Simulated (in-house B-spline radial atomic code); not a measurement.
Whole-atom quantities along the 54-electron series, configuration 1s2 2s2 2p6 3s2 3p6 3d10 4s2 4p6 4d10 4f5/2(6) 4f7/2(2). Breit and QED terms are first order and not part of the total energy; the density at the nucleus is averaged over the nuclear charge. Computed with a radial B-spline atomic code at the basis-set limit: Dirac-Hartree-Fock, jj configuration that fills j = l - 1/2 first, finite nuclei.

For ions that NIST doesn't list, the configuration is carried over from the isoelectronic series.

| ion | Z | E/Z² (Eh) | Σ<r²> (bohr²) | n(0)/Z³ (bohr⁻³) | Lamb diamagnetic shielding (ppm) | repulsion over attraction | Breit energy (eV) | self-energy (eV) | vacuum polarisation (eV) |
| --- | --- | --- | --- | --- | --- | --- | --- | --- | --- |
| Fm46+ | 100 | -3.3566 | 2.7923 | 10.432 | 15040.8 | 0.090416 | 1332.61 | 1335.87 | -360.14 |
| Md47+ | 101 | -3.3742 | 2.7087 | 11.012 | 15317.6 | 0.089222 | 1382.6 | 1399.13 | -383.9 |
| No48+ | 102 | -3.3921 | 2.6285 | 11.631 | 15600.7 | 0.088034 | 1434.2 | 1465.42 | -409.3 |
| Lr49+ | 103 | -3.41 | 2.5517 | 12.231 | 15889.8 | 0.086857 | 1487.38 | 1534.89 | -436.2 |
| Rf50+ | 104 | -3.4283 | 2.478 | 12.934 | 16186.7 | 0.085681 | 1542.35 | 1607.89 | -465.26 |
| Db51+ | 105 | -3.4467 | 2.4073 | 13.688 | 16491.1 | 0.08451 | 1599.1 | 1684.66 | -496.4 |
| Sg52+ | 106 | -3.4654 | 2.3394 | 14.495 | 16803.5 | 0.083343 | 1657.7 | 1765.53 | -529.76 |
| Bh53+ | 107 | -3.4843 | 2.2742 | 15.36 | 17124.3 | 0.082181 | 1718.24 | 1850.84 | -565.54 |

Q: With what power of Z does the column «vacuum polarisation (eV)» change over this range?

A: A fit of the logarithm of its size against log Z from Z = 100 to 107 has slope 6.67.

Cost: 8 timed runs behind this took 0.56 to 0.88 s of wall time each (median 0.79 s), on one thread (processor not recorded).
